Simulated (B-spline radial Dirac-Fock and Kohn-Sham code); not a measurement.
Model: Dirac-Fock (average of configuration) total-energy differences with a finite nucleus, the Breit interaction including its frequency dependence, and self-energy and vacuum-polarisation corrections. Program: a radial B-spline solver. Free neutral atoms.

**Question.** Order these X-ray lines by photon energy, lowest first.
A. Pb Kβ2''
B. At Kβ1
C. Re Kβ2'
D. Pt Kβ2'
E. Cf Kβ2''
F. Tl Kα1

**Answer.** C (71220.5 eV), F (72868.6 eV), D (77865.7 eV), A (87229.4 eV), B (92303.1 eV), E (133305.4 eV).

Values without a named source are computed, but for edge energies of neutral atoms, which are taken from tables.
